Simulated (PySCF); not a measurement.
Delta-SCF ions had no search for a lower state. Excitations are Tamm–Dancoff values on a coarser integration grid. The basis has no diffuse functions, so Rydberg states are missing or too high.

Cartesian coordinates (Å):
```xyz
32

C      3.8097    -0.0718    -0.1004
C      2.6873     0.8154    -0.4099
C      2.2497     2.0004     0.1034
C      0.9809     2.4904    -0.3956
C     -0.0843     3.0083     0.2854
C     -1.3859     2.7984    -0.3028
C     -2.4676     2.2891     0.3648
C     -3.2332     1.2659    -0.3008
C     -3.4690     0.0708     0.3282
C     -3.1597    -1.1668    -0.3418
C     -2.3509    -2.0532     0.3181
C     -1.2340    -2.7453    -0.2801
C     -0.0463    -2.6769     0.3918
C      1.3094    -2.7102    -0.1179
C      2.1721    -1.7845     0.3901
C      3.5465    -1.3953     0.0704
H      4.8382     0.3072    -0.1033
H      2.0168     0.3780    -1.1613
H      2.7423     2.4779     0.9579
H      0.7545     2.1388    -1.4100
H      0.0006     3.2798     1.3440
H     -1.3731     2.6484    -1.3897
H     -2.4892     2.3192     1.4607
H     -3.1911     1.2674    -1.3969
H     -3.4221     0.0515     1.4240
H     -3.1997    -1.1845    -1.4375
H     -2.2731    -1.9214     1.4046
H     -1.2681    -3.0267    -1.3389
H     -0.1126    -2.2670     1.4074
H      1.5744    -3.3387    -0.9757
H      1.7266    -1.1247     1.1462
H      4.3510    -2.1397     0.0659
```
Charge 0, multiplicity 1.

**Question.** What is the computed HOMO, dipole moment, HOMO–LUMO gap, S1 excitation (TDA), vertical ionisation energy (Delta-SCF), LUMO, T1 excitation (TDA) and brightest of the four lowest singlets (TDA) (PySCF with CAM-B3LYP-D3(BJ)/def2-SVP // B3LYP-D3(BJ)/def2-SVP)?

**Answer.** 
```
Quantity                                       Result
-------------------------------------------  --------
HOMO                                         -6.12 eV
dipole moment                                  0.74 D
HOMO–LUMO gap                                 5.44 eV
S1 excitation (TDA)                           3.26 eV
vertical ionisation energy (Delta-SCF)        6.55 eV
LUMO                                         -0.68 eV
T1 excitation (TDA)                           1.80 eV
brightest of the four lowest singlets (TDA)   4.77 eV
```
